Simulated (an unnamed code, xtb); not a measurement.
Ligand exchange: B(CH3)2(NH2) + C2H2S → B(CH3)2(SH) + C2H3N

Species: B(CH3)2(NH2), singlet; C2H2S (ethynethiol) `C#CS`, singlet; B(CH3)2(SH), singlet; C2H3N `C#CN`, singlet. The partners trade NH2 for SH: B–NH2 and C–SH bonds give way to B–SH and C–NH2.

Shapes, held fixed at every level: PBE0-D4/def2-TZVP. Programs: unnamed code, xtb 6.7.1. The zero-point and thermal change to 298 K, harmonic and unscaled (PBE0-D4/def2-TZVP), is -1.0 kJ/mol.

```
                level                   kind  ΔH(298 K) (kJ/mol)  less CCSD(T)/CBS estimate
             GFN2-xTB         semi-empirical               +13.8                      -42.9
          HF/def2-SVP           Hartree–Fock               +39.3                      -17.4
  B3LYP-D4/def2-TZVPP          global hybrid               +52.7                       -4.0
r2SCAN0-D4/def2-TZVPP          global hybrid               +48.0                       -8.7
         MP2/def2-SVP    perturbation theory               +49.3                       -7.4
       MP2/def2-TZVPP    perturbation theory               +58.0                       +1.3
        CCSD/def2-SVP  coupled cluster or CI               +48.9                       -7.8
 CCSD(T)/CBS estimate  coupled cluster or CI               +56.7                        0.0
```

The highest level, CCSD(T)/CBS estimate, gives ΔH(298 K) = +56.7 kJ/mol; the levels span +13.8 to +58.0. The column of differences is taken from that level and isn't an error. No measured value is set beside it here. The CBS estimate extrapolates MP2 from def2-TZVPP and def2-QZVPP and adds CCSD(T) − MP2 in the triple-zeta set, cores frozen.

Timing (wall time), on various Intel Xeon processors (where recorded): PBE0-D4/def2-TZVP vibrational analysis in the unnamed code (4 runs, 5 to 12 atoms), 15 s to 3.2 min each on 2 threads. Each time covers all that its run computed. Some hosts were shared, so the times are rough. The unnamed code was a development build.
